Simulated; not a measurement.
Reactions of C3H7FSi, SMILES `C=C([SiH3])CF`.

Gas-phase electronic energies from the program, PBE0-D4/def2-TZVP geometries. CBS: MP2 limit from def2 TZ/QZ plus the TZ coupled-cluster correction, frozen cores. This one scheme is used for every species. Triplets are unrestricted, without spin–orbit coupling. For Ge outer-core shells are correlated without core-valence functions, which leaves a few kJ/mol of doubt a bond. Scalar relativity is left out up to krypton. Each species was taken in one conformer, which may not be the lowest.

| reaction | MP2/CBS(def2) (kJ/mol) |
| --- | --- |
| `C=C([SiH3])CF` → `C=C(F)[SiH3]` + `[CH2]` (triplet) | 452 |
| `C=C([SiH3])CF` → `C[C@@H]1C[Si@@H]1F` | -185 |
| `C=C([SiH3])CF` → `FC/C=C/[SiH3]` | -2 |
| `C=C([SiH3])CF` + `C[NH][GeH3]` → `C[N]([SiH3])[GeH3]` + `C=CCF` | -59 |
| `C=C([SiH3])CF` → `C=C(C)[SiH2]F` | -232 |
| `C=C([SiH3])CF` + `CBN` → `CBNCF` + `C=C[SiH3]` | 16 |
| `C=C([SiH3])CF` + `BN([SiH3])C=C` → `BN(C=C)[SiH2][SiH3]` + `C=CCF` | 8 |
| `C=C([SiH3])CF` + `CCOCF` → `FCCCOCF` + `C=C[SiH3]` | 7 |
| `C=C([SiH3])CF` + `C=C=C(N)F` → `C=C=C(F)N[SiH3]` + `C=CCF` | -53 |
| `C=C([SiH3])CF` → `CC(C)[Si]F` | -157 |

(1) Give the CCSD(T)/CBS values in the same order. (Best estimate.)

Largest T1 diagnostic: 0.014, for `BN(C=C)[SiH2][SiH3]`.

Results:

(1) Computed: 438, -165, -3, -57, -221, 13, 1, 4, -52, -152 kJ/mol.

Wall-clock times of runs on species here: PBE0-D4/def2-TZVP vibrational analysis (14 runs), 1.9 s to 9.5 min each. They ran on 2 to 4 threads of various AMD EPYC and Arm Neoverse processors (where recorded), plus one NVIDIA H100 GPU for 2 of the runs. Some shared hosts and GPUs; development build.
